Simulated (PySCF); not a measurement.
Ge(F)(OH) (FGeHO), SMILES [OH][Ge][F] (connectivity only; charge and spin as stated), neutral, multiplicity 1. Atoms are numbered in the order given.

```xyz
4

Ge     0.4206     0.0271     0.0000
F     -0.7766     1.3008     0.0000
O     -0.7629    -1.2998     0.0000
H     -0.3653    -2.1756     0.0000
```
Charge 0, spin multiplicity 1.

Coordinates come from a PBE0-D3(BJ)/def2-TZVP optimisation. One conformer was computed; it need not be the lowest.

The numbers are results of PBE/def2-TZVPD in PySCF, not measurements.

Mulliken values depend strongly on the basis, most of all with diffuse functions as here. Atomic charges (e):

```json
[
 {"atom": "Ge1", "Mulliken": "0.45", "IAO": "?", "meta-Löwdin": "0.80"},
 {"atom": "F2", "Mulliken": "-0.31", "IAO": "?", "meta-Löwdin": "-0.47"},
 {"atom": "O3", "Mulliken": "-0.44", "IAO": "?", "meta-Löwdin": "-0.66"},
 {"atom": "H4", "Mulliken": "0.30", "IAO": "?", "meta-Löwdin": "0.34"}
]
```

Question: What belongs in the gaps? (Estimate from the structure and the level; the computed values follow.)

Answer: 
- Ge1, IAO: 0.84
- F2, IAO: -0.50
- O3, IAO: -0.70
- H4, IAO: 0.36
